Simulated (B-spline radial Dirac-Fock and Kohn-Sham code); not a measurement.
Binding energies of Fm⁵⁸⁺

System: fermium as Fm⁵⁸⁺, [Kr] 4d6; nuclear rms radius 5.8852 fm (A = 257).

Level of theory: Dirac-Fock ΔSCF + Breit + QED; a radial B-spline solver. Correlation and solid-state effects are left out. Energies are counted from the vacuum level.

All terms are in eV, carry their sign (relaxation lowers the binding energy) and add up to the binding energy; ⟨r⟩ is the mean radius of the orbital in the initial state.

| subshell | −ε (Koopmans) | relaxation | Gaunt | retardation | QED | binding energy | ⟨r⟩ (bohr) |
| --- | --- | --- | --- | --- | --- | --- | --- |
| 1s | 146261.8 | -75.64 | -718.36 | 70.51 | -346.26 | 145192.1 | 0.012 |
| 2s | 31025.4 | -31.37 | -93.79 | 7.76 | -60.73 | 30847.3 | 0.049 |
| 2p1/2 | 30093.5 | -37.60 | -154.57 | 13.58 | -7.53 | 29907.3 | 0.040 |
| 2p3/2 | 24237.5 | -30.02 | -93.99 | 23.26 | -8.57 | 24128.2 | 0.051 |
| 3s | 10422.4 | -8.77 | -21.03 | 1.90 | -14.54 | 10379.9 | 0.128 |
| 3p1/2 | 10004.2 | -10.03 | -33.34 | 2.44 | -2.29 | 9960.9 | 0.120 |
| 3p3/2 | 8578.7 | -7.70 | -20.24 | 5.17 | -2.51 | 8553.4 | 0.139 |
| 3d3/2 | 7946.3 | -10.24 | -14.98 | 1.45 | 0.88 | 7923.4 | 0.119 |
| 3d5/2 | 7672.9 | -9.34 | -10.88 | 1.60 | 0.23 | 7654.5 | 0.125 |
| 4s | 4770.9 | -1.46 | -6.93 | 0.74 | -4.69 | 4758.6 | 0.261 |
| 4p1/2 | 4573.7 | -1.64 | -10.59 | 0.87 | -0.71 | 4561.7 | 0.256 |
| 4p3/2 | 4107.7 | -1.24 | -6.44 | 1.80 | -0.83 | 4100.9 | 0.284 |
| 4d | 3769.3 | -1.36 | -3.82 | 0.65 | 0.13 | 3764.8 | 0.280 |

For the deepest level, K (1s), the Breit terms make up -0.446 % of the binding energy, QED -0.238 % and orbital relaxation -0.052 %.

Going to the tabulated ground configuration of the next ion removes an electron from N4,5 (4d), computed at 3764.8 eV. NIST lists 3730 ± 6 eV as the ionisation energy of this species (theoretical), -34.85 eV from the computed value. Where a p, d or f shell is open in either ion the computed value averages over both j values and all terms, while the table refers to the lowest levels; that difference holds spin-orbit splitting (largest in heavy or highly charged ions), term energies where several electrons share open shells, and correlation, and it can reach 10 % or more.
